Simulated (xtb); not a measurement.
W(O)(NH)(NH2)(Me) (CH₆N₂OW), SMILES [CH3][W](=[NH])([NH2])=[O], multiplicity 1. All values are semi-empirical tight-binding results from xtb (GFN2-xTB unless named), good for trends rather than for accurate numbers. Geometry optimised at GFN2-xTB. The spin state was assumed, not searched. The structure was generated by enumeration; whether it is a known compound was not checked. One conformer was computed; it need not be the lowest.

Optimised geometry:

Bonded distances (Å): W1–O2 1.689, W1–N3 1.786, W1–N5 1.986, W1–C8 2.213, N3–H4 1.024, N5–H6 1.029, N5–H7 1.026, C8–H9 1.103, C8–H10 1.105, C8–H11 1.105. Angles (°): O2–W1–N3 117.6, O2–W1–N5 113.8, O2–W1–C8 102.9, N3–W1–N5 112.3, N3–W1–C8 103.2, N5–W1–C8 105.0, W1–N3–H4 162.6, W1–N5–H6 121.0, W1–N5–H7 131.1, H6–N5–H7 106.5, W1–C8–H9 113.9, W1–C8–H10 114.0, W1–C8–H11 110.3, H9–C8–H10 105.9, H9–C8–H11 105.7, H10–C8–H11 106.4.
Charge 0, spin multiplicity 1.

For metal compounds this method's bond lengths and energies can be far off.

**Question.** Estimate the properties. (The exact figures need the calculation; the answer reports its results.)

**Answer.** 
```json
{
  "orbital_gap": "2.74 eV",
  "zero_point_energy": "45.0 kcal/mol",
  "G − E(el) at 298.15 K (modified RRHO)": "23.9 kcal/mol"
}
```

Computed atomic charges and the Wiberg bond orders between heavy atoms:
charges (e) W1 0.79, O2 -0.50, N3 -0.47, H4 0.18, N5 -0.39, H6 0.19, H7 0.19, C8 -0.21, H9 0.08, H10 0.07, H11 0.07. Bond orders W1–O2 2.16, W1–N3 2.23, W1–N5 1.28, W1–C8 1.03.
